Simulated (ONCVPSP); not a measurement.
curium (Cm): ONCV pseudisation with PBE, scalar-relativistic reference atom.

```
Element                 : Cm
Generator               : ONCVPSP 4.0.1
Type                    : optimised norm-conserving Vanderbilt (ONCV)
Functional              : PBE
Relativity              : scalar-relativistic
Frozen core             : [Xe] 4f14 5d10
Valence charge          : 18
Reference configuration : 5f7 6s2 6p6 6d1 7s1.75 7p0.25
Partial waves           : 6s+7s: rc 1.90 bohr, ncon 3, nbas 6, qcut 7.9 1/bohr, 2 projectors; 6p+7p: rc 3.05 bohr, ncon 4, nbas 7, qcut 3.7 1/bohr, 2 projectors; 6d: rc 3.95 bohr, ncon 5, nbas 9, qcut 3.7 1/bohr, 3 projectors, debl 1.2 Ha; 5f: rc 1.25 bohr, ncon 4, nbas 8, qcut 14.1 1/bohr, 2 projectors, debl 3.4 Ha
Local potential         : polynomial inside 1.00 bohr (lpopt 5, dvloc0 0 Ha)
Core correction         : none
```

All-electron outer shells of the reference configuration (PBE, scalar-relativistic, ld1.x):

```
shell  level (eV)  outermost node (bohr)  outermost maximum (bohr)
   5p     -247.90                   0.38                      0.65
   5d     -121.45                   0.40                      0.73
   6s      -56.47                   0.72                      1.23
   6p      -26.36                   0.82                      1.49
   5f       -7.21                   0.40                      0.91
   7s       -4.79                   1.60                      3.23
   6d       -2.32                   0.98                      2.25
   7p       -1.31                   2.06                      4.76
```

Task: Does the generator finish with these settings?

Result: No. ONCVPSP 4.0.1 stopped with "ERROR pspot: first pseudo wave function has node, program will stop": the optimised pseudo-wave of the first projector has a node, so the radial equation cannot be inverted for a potential. It happened in the s channel.

The ONCVPSP run behind this lasted 0.33 s of wall time on one thread (processor not recorded).
